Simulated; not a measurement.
`O[SiH2][SiH2]O[SiH3]` + `C=C(S)Cl` → `C=C(Cl)S[SiH3]` + `O[SiH2][SiH2]O`  (ligand exchange at the Si–O bond)

Computed with an electronic-structure code on PBE0-D4/def2-TZVP structures; ΔE is electronic, products minus reactants. CCSD(T)/CBS is the MP2 limit (def2-TZVPP, def2-QZVPP) plus CCSD(T) − MP2 in def2-TZVPP, frozen cores. DFT in def2-TZVPP. B3LYP here is the variant with VWN-RPA as its local correlation; programs differ in this. Each species was taken in one conformer, which may not be the lowest.

`O[SiH2][SiH2]O[SiH3]`:

Z-matrix (Å, degrees):
```
Si
Si 1 2.355
O 1 1.655 2 111.1
H 1 1.493 2 109.4 3 123.0
H 1 1.485 2 110.7 3 -117.5
O 2 1.650 1 109.6 3 -52.5
H 2 1.488 1 111.5 3 -171.6
H 2 1.490 1 111.0 3 67.8
H 3 0.959 1 116.9 2 63.1
Si 6 1.630 2 143.9 1 41.1
H 10 1.485 6 110.9 2 76.8
H 10 1.494 6 109.8 2 -42.8
H 10 1.481 6 109.0 2 -161.8
```

`C=C(S)Cl`:

```xyz
7

C     1.092   -0.174    0.325
C    -0.173   -0.173   -0.072
S    -0.872    1.154   -0.979
Cl   -1.189   -1.549    0.186
H     1.700    0.712    0.196
H     1.537   -1.052    0.773
H    -2.095    1.082   -0.428
```

`C=C(Cl)S[SiH3]`:

Cartesian coordinates in Å:
```
C -0.246 1.938 -1.096
C 0.006 0.658 -0.860
Cl 1.529 -0.035 -1.315
S -1.193 -0.424 -0.166
Si -0.008 -1.569 1.213
H 0.473 2.565 -1.605
H -1.189 2.369 -0.785
H -1.038 -2.256 2.031
H 0.823 -0.673 2.052
H 0.843 -2.572 0.530
```

`O[SiH2][SiH2]O`:

Cartesian coordinates in Å:
```
O -0.785 0.173 1.545
Si 0.246 -0.844 0.719
Si 0.335 0.308 -1.333
O -0.537 1.686 -1.070
H -1.009 -0.037 2.452
H -0.317 -2.223 0.639
H 1.555 -0.956 1.426
H -0.260 -0.486 -2.443
H 1.726 0.655 -1.731
H -0.955 1.724 -0.205
```

Is it downhill or uphill in electronic energy at CCSD(T)/CBS, and by how much? (Estimate.)

The program gave: Uphill: ΔE = +46.8 kJ/mol.

What do these levels give: r2SCAN-D4, B3LYP-D4, B2PLYP, r2SCAN, CCSD(T)/def2-TZVPP, CCSD/CBS(def2)? (An estimate is asked.)

The program gave: r2SCAN-D4 44.1, B3LYP-D4 51.4, B2PLYP 51.7, r2SCAN 44.0, CCSD(T)/def2-TZVPP 49.5, CCSD/CBS(def2) 51.0 kJ/mol.

Largest T1 diagnostic among the species: 0.012.

From PBE to PBE0 (25 % exact exchange), in def2-TZVPP and without D4, ΔE moves by +4.4 kJ/mol. In def2-TZVPP, CCSD(T) changes the Hartree–Fock value by −21.1 kJ/mol (the triples alone add −4.2 kJ/mol) and MP2 changes it by −25.2 kJ/mol.

Wall-clock times of runs on species here (7 to 13 atoms): PBE0-D4/def2-TZVPP single point (4 runs), 2.2 to 5 s each; r2SCAN-D4/def2-TZVPP single point (4 runs), 4 to 7.5 s each; B3LYP-D4/def2-TZVPP single point (4 runs), 3.3 to 9 s each; PBE0-D4/def2-TZVP relaxation (4 runs), 18 s to 3.7 min each; CCSD(T)/def2-TZVPP single point (4 runs), 38 s to 6 min each; PBE0-D4/def2-TZVP vibrational analysis (3 runs), 75 s to 4 min each. They ran on 2 to 4 threads of Arm Neoverse V1 or Arm Neoverse V2 (where recorded). Some hosts were shared, and the program was a development build.
